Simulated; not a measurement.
Values are calculated unless marked as measured or tabulated.
Coulomb parameter of the 6d shell of the seaborgium ion Sg+ in the model configuration [Rn] 5f14 6d1.5 7s2 7p1.5, as a second difference U = [E(n + 0.25) + E(n - 0.25) - 2 E(n)] / (0.25)^2 with all orbitals relaxed. "Bare": the charge of the atom changes with n. "Screened": the 7p shell takes up the change at fixed total charge, which measures U(6d,6d) + U(7p,7p) - 2 U(6d,7p). Level of theory: scalar-relativistic Kohn-Sham, PBE, spin-unpolarised, spherical densities, finite nucleus; Fermi nuclear charge, rms radius 5.97 fm (estimated from 0.836 A^(1/3) + 0.57 fm) (a radial shooting solver on a logarithmic mesh with Libxc functionals).

case,configuration,E - E(n) (eV)
start,[Rn] 5f14 6d1.5 7s2 7p1.5,0.000
bare +0.25,[Rn] 5f14 6d1.75 7s2 7p1.5,-3.644
bare -0.25,[Rn] 5f14 6d1.25 7s2 7p1.5,4.220
screened +0.25,[Rn] 5f14 6d1.75 7s2 7p1.25,-1.729
screened -0.25,[Rn] 5f14 6d1.25 7s2 7p1.75,1.819

U(bare) = 9.210 eV, U(screened by 7p) = 1.449 eV, against the Slater integral F0(6d,6d) = 12.123 eV with frozen orbitals.

Run times: 5 timed runs behind this took 0.19 s of wall time each, on one thread (processor not recorded).
